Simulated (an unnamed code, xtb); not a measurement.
One start, two levels: Al3Si, start arrangement: planar ring, atoms in the order Al-Al-Al-Si.

```xyz
4

Al    -0.0867     1.2089    -1.1096
Al    -1.5604     0.2831     0.4304
Al     0.0867    -1.2089     1.1096
Si     1.5604    -0.2831    -0.4304
```
Charge 0, spin multiplicity 2.

With GFN2-xTB in xtb the first stationary point (first-order saddle, 119i cm⁻¹; C2v, probably held by the symmetry of the start) lies 90.7 kJ/mol below the start; after following the imaginary mode down by a further 0.08 kJ/mol, the atoms rearrange to a network that is nearly planar (slightly folded along the Al–Al diagonal), 5 bonds (1 Al with 2 neighbours, 2 Al with 3 neighbours, 1 Si with 2 neighbours); point group C2v apart from that slight fold.

What does PBE-D3(BJ)/def2-TZVP, unrestricted in the unnamed code give from the same start?

A different structure: the first stationary point (minimum) lies 43.3 kJ/mol below the start; the network of the start is kept, and the end is planar, 4 bonds (3 Al with 2 neighbours, 1 Si with 2 neighbours); point group C2v.
Bonds (Å): Al1–Al2 2.568, Al1–Si4 2.375, Al2–Al3 2.568, Al3–Si4 2.375; angles (°): Al2–Al1–Si4 98.4, Al1–Al2–Al3 77.7, Al2–Al3–Si4 98.4, Al1–Si4–Al3 85.5. The multiplicity was held at 2; other spin states were not compared, and one may lie lower.
GFN2-xTB: This xTB method has no spin polarisation; the multiplicity only sets the occupations.
PBE-D3(BJ): Another start of this set ends 2.44 kJ/mol lower at this level (planar, 5 bonds (2 Al with 2 neighbours, 1 Al with 3 neighbours, 1 Si with 3 neighbours); C2v).
PBE-D3(BJ): <S²> = 0.77. Bonds are judged by distance (1.2 times the sum of covalent radii, 1.32 for bridging hydrogen, 1.5 where pieces are held stiffly; atoms across a flat four-ring of two O, N, S or halogen bridges, and doubly bridged s-block atoms, are not joined).
